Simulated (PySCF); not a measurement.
A PySCF script (with the pyscf-properties extension) for the NMR shieldings of `CC#C/C(C)=N/[C](=O)[GeH3]`, C$_{6}$H$_{9}$GeNO, on a GFN2-xTB geometry:

```python
import basis_set_exchange as bse
import numpy as np
from pyscf import gto, dft
from pyscf.prop import nmr

atoms = """
C     2.925634    2.497760    0.674040
C     1.847850    1.646589    0.239265
C     0.946201    0.936422   -0.126566
C    -0.102474    0.104410   -0.578764
C     0.203377   -0.814259   -1.725719
N    -1.239073    0.175354   -0.018432
C    -2.367256   -0.508717   -0.036156
O    -3.399868   -0.273561   -0.613984
Ge   -2.324552   -1.924282    1.413539
H     2.628768    3.051946    1.563473
H     3.177928    3.203479   -0.117241
H     3.806148    1.897761    0.903472
H     1.215980   -1.204067   -1.643890
H     0.126517   -0.259701   -2.661404
H    -0.513082   -1.634536   -1.750382
H    -0.967849   -2.568919    1.532836
H    -3.349605   -2.981055    1.143156
H    -2.623404   -1.338306    2.757776
"""
names = dict.fromkeys(["C", "N", "O", "Ge", "H"], "pcSseg-1")
basis = {el: gto.basis.parse(bse.get_basis(n, elements=[el], fmt="nwchem")) for el, n in names.items()}
mol = gto.M(atom=atoms, basis=basis, charge=0, verbose=0)
mf = dft.RKS(mol, xc="PBE0")
mf.grids.level = 2
mf.grids.alignment = dft.numint.BLKSIZE   # the property module wants whole blocks of grid points
mf.conv_tol = 1e-9
mf.kernel()

calc = nmr.RKS(mf)   # GIAO
C = mf.mo_coeff
Co = C[:, mf.mo_occ > 0]
resp = mf.gen_response(singlet=True, hermi=2)
def vind(x):   # induced exchange potential for any number of trial vectors
    d = np.einsum("pi,xij,qj->xpq", C, 2 * x.reshape(-1, C.shape[1], Co.shape[1]), Co, optimize=True)
    return np.einsum("xpq,pi,qj->xij", resp(d - d.transpose(0, 2, 1)), C, Co, optimize=True).ravel()
mo1, _ = nmr.rhf.solve_mo1(calc, with_cphf=vind)
sigma = calc.kernel(mo1)
for i, s in enumerate(sigma):   # ppm
    print("%2d %-2s %9.2f" % (i, mol.atom_pure_symbol(i), np.trace(s) / 3))
```

Problem. Give the expected output.

Solution. 
```
 0 C     181.36
 1 C      83.72
 2 C     102.50
 3 C      47.02
 4 C     156.61
 5 N    -119.68
 6 C      10.13
 7 O    -194.77
 8 Ge   1585.72
 9 H      29.43
10 H      29.45
11 H      29.48
12 H      29.57
13 H      29.19
14 H      29.86
15 H      27.95
16 H      27.95
17 H      27.56
```

These numbers come from an equivalent density-fitted implementation of the same equations, which agrees with the script to about 0.01 ppm for H and up to a few tenths of a ppm for heavy atoms, so last digits may differ.

Relativistic effects, spin–orbit coupling among them, are left out; they matter for Ge and for the light atoms bonded to it.

Size and cost of the density-fitted run: 222 basis functions, 100 s wall time on 1 thread of an Arm Neoverse N1, shared host; peak memory 1 GiB.
